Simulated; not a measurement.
Consider the formal exchange of groups at a C–Zn bond: `C/C=[C](/F)[ZnH]` + CH₄ → `C/C=C(/C)F` + `[ZnH2]`.

Program: an electronic-structure code. Geometries: PBE0-D4/def2-TZVP. ΔE: electronic, gas phase. CBS: MP2 limit from def2 TZ/QZ plus the TZ coupled-cluster correction, frozen cores. This one scheme is used for every species. Double bonds are as drawn, so ΔE can hold a change between cis and trans. Functionals use def2-TZVPP. B3LYP here is the variant with VWN-RPA as its local correlation; programs differ in this. Scalar relativity is left out up to krypton.

Task: Is it downhill or uphill in electronic energy at CCSD(T)/CBS, and by how much? (Best estimate.)

Result: the program gave: Uphill: ΔE = +18.0 kJ/mol.

Task: What do these levels give: B3LYP-D4, PBE-QIDH, BLYP, RPA@PBE/def2-TZVPP, MP2/def2-TZVPP, CCSD(T)/def2-TZVPP? (Estimate.)

Result: Computed: B3LYP-D4 15.2, PBE-QIDH 11.5, BLYP 21.2, RPA@PBE/def2-TZVPP 15.7, MP2/def2-TZVPP 18.7, CCSD(T)/def2-TZVPP 15.7 kJ/mol.

Task: What do rigid-rotor, harmonic-oscillator terms from PBE0-D4/def2-TZVP frequencies (298.15 K, 1 bar) make of the CCSD(T)/CBS value? (An estimate is asked.)

Result: Computed: ΔZPE = -1.7 kJ/mol, ΔH = +14.3 kJ/mol, ΔS = -7 J/(mol·K), ΔG = +16.5 kJ/mol.

Largest T1 diagnostic among the species: 0.016.

Leaving LDA and LC-ωPBE aside and taking each functional with its dispersion term where it has one, the values, not all of them listed here, spread over 15.2 kJ/mol, from B97M-V to BLYP-D4. LDA lies −10.8 kJ/mol from PBE without D4. From PBE to PBE0 (25 % exact exchange), in def2-TZVPP and without D4, ΔE moves by −5.8 kJ/mol.

Wall times of runs on species here (3 to 12 atoms): BLYP-D4/def2-TZVPP single point (4 runs), 0.25 to 1.2 s each; B3LYP-D4/def2-TZVPP single point (4 runs), 0.4 to 6 s each; PBE0-D4/def2-TZVP relaxation (4 runs), 0.85 to 31 s each; PBE0-D4/def2-TZVP vibrational analysis (4 runs), 1.7 to 86 s each. They ran on 2 to 4 threads of Arm Neoverse V1 or Intel Xeon 6975P-C (where recorded). Some hosts were shared, and the program was a development build.
